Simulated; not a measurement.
Rn III, configuration [Hg] 6p4.

All-electron calculation, Dirac Kohn-Sham, BP86, spin-unpolarised, spherical densities, finite nucleus; open shells fill j = l - 1/2 first; Fermi nuclear charge, rms radius 5.6915 fm. Program: a radial shooting solver on a logarithmic mesh with Libxc functionals.

Energy parts (eV):
part                       energy
total                  -642553.81
kinetic                 761163.31
electron-nucleus      -1635254.01
Hartree                 243134.12
exchange-correlation    -11597.23

Orbitals (lengths in bohr, moments of r in powers of bohr; <r^-3> diverges for s and p1/2):
| orbital | occ. | eigenvalue (eV) | <r^-3> | small-component weight |
|---|---|---|---|---|
| 1s1/2 | 2 | -98385.53 | - | 1.09e-01 |
| 2s1/2 | 2 | -17915.35 | - | 2.53e-02 |
| 2p1/2 | 2 | -17248.22 | - | 2.55e-02 |
| 2p3/2 | 4 | -14496.85 | 27710 | 2.21e-02 |
| 3s1/2 | 2 | -4407.822 | - | 8.60e-03 |
| 3p1/2 | 2 | -4102.669 | - | 8.56e-03 |
| 3p3/2 | 4 | -3480.436 | 6676 | 7.57e-03 |
| 3d3/2 | 4 | -2981.067 | 1179 | 7.46e-03 |
| 3d5/2 | 6 | -2850.796 | 940.6 | 7.20e-03 |
| 4s1/2 | 2 | -1065.359 | - | 3.03e-03 |
| 4p1/2 | 2 | -930.4000 | - | 2.93e-03 |
| 4p3/2 | 4 | -774.0037 | 1690 | 2.55e-03 |
| 4d3/2 | 4 | -554.6310 | 274.6 | 2.34e-03 |
| 4d5/2 | 6 | -525.4932 | 213.8 | 2.25e-03 |
| 4f5/2 | 6 | -239.2316 | 49.66 | 1.90e-03 |
| 4f7/2 | 8 | -232.1892 | 46.84 | 1.86e-03 |
| 5s1/2 | 2 | -220.0612 | - | 8.83e-04 |
| 5p1/2 | 2 | -171.0837 | - | 7.94e-04 |
| 5p3/2 | 4 | -138.3559 | 350.3 | 6.70e-04 |
| 5d3/2 | 4 | -67.9846 | 42.73 | 4.83e-04 |
| 5d5/2 | 6 | -63.5459 | 32.64 | 4.56e-04 |
| 6s1/2 | 2 | -40.1105 | - | 1.79e-04 |
| 6p1/2 | 2 | -27.9814 | - | 1.34e-04 |
| 6p3/2 | 2 | -23.6289 | 45.60 | 1.08e-04 |
| 7s1/2 | 0 | -11.4008 | - | 3.94e-05 |
| 6d3/2 | 0 | -10.6834 | 3.244 | 4.92e-05 |
| 6d5/2 | 0 | -10.3460 | 2.516 | 4.69e-05 |

The highest occupied level is 6p3/2 at -23.629 eV. For comparison, the ionisation energy in NIST's Atomic Spectra Database is 29 eV (semi-empirical). In exact Kohn-Sham theory the highest level is minus the ionisation energy, but local and semilocal functionals leave it too shallow, through self-interaction and a potential that decays too fast; potentials with the right tail come closer. The electron density at the nucleus is 3.762e+06 e/bohr^3.

Beside tabulated values, note that spin-unpolarised runs miss the spin-polarisation part of the exchange energy of open shells.

Cost: the run behind this took 0.27 s on one thread (processor not recorded).
